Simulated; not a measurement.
Consider the formal exchange of groups at a Ga–C bond: `Cl[SiH2][CH2][GaH2]` + `[SnH4]` → `[GaH2][SnH3]` + `C[SiH2]Cl`.

Isolated molecules relaxed with PBE0-D4/def2-TZVP; ΔE leaves out vibrations. CBS: MP2 limit from def2 TZ/QZ plus the TZ coupled-cluster correction, frozen cores. Functionals use def2-TZVPP. Elements past krypton have def2 core potentials. For Ga, Sn outer-core shells are correlated without core-valence functions, which leaves a few kJ/mol of doubt a bond. Scalar relativity is left out up to krypton. Each species was taken in one conformer, which may not be the lowest. Close contacts that the SMILES don't draw, and that count in the energies: Ga···Cl 2.78 Å in `Cl[SiH2][CH2][GaH2]`.

Is it downhill or uphill in electronic energy at CCSD(T)/CBS, and by how much? (An estimate is asked.)

Computed: Downhill: ΔE = -41.8 kJ/mol.

What do these levels give: r2SCAN-D4, ωB97M-V, PBE, MP2/def2-TZVPP, MP2/def2-QZVPP, CCSD/CBS(def2)? (An estimate is asked.)

The program gave: r2SCAN-D4 -40.8, ωB97M-V -38.4, PBE -49.6, MP2/def2-TZVPP -34.5, MP2/def2-QZVPP -38.0, CCSD/CBS(def2) -46.2 kJ/mol.

Largest T1 diagnostic among the species: 0.014.

The D4 term adds +9.6 kJ/mol with B3LYP and +4.9 kJ/mol with PBE0; it sums over pairs of atoms, weighted by their polarisabilities, and B3LYP, whose exchange is more repulsive, gets the larger term. In def2-TZVPP, CCSD(T) changes the Hartree–Fock value by +23.5 kJ/mol (the triples alone add +4.4 kJ/mol) and MP2 changes it by +24.9 kJ/mol.

B3LYP here is the variant with VWN-RPA as its local correlation; programs differ in this.

Wall-clock times of runs on species here (5 to 10 atoms): PBE0-D4/def2-TZVPP single point (4 runs), 0.6 to 4 s each on 2 to 4 threads; B97M-V/def2-TZVPP single point (3 runs), 2.1 to 9.5 s each on 2 threads; PBE0-D4/def2-TZVP relaxation (4 runs), 2.6 to 28 s each on 2 to 4 threads; PBE0-D4/def2-TZVP vibrational analysis (3 runs), 22 to 74 s each on 2 threads. They ran on AMD EPYC 7R13 or Arm Neoverse V2 (where recorded). Some hosts were shared, so the times are rough. The program was a development build.
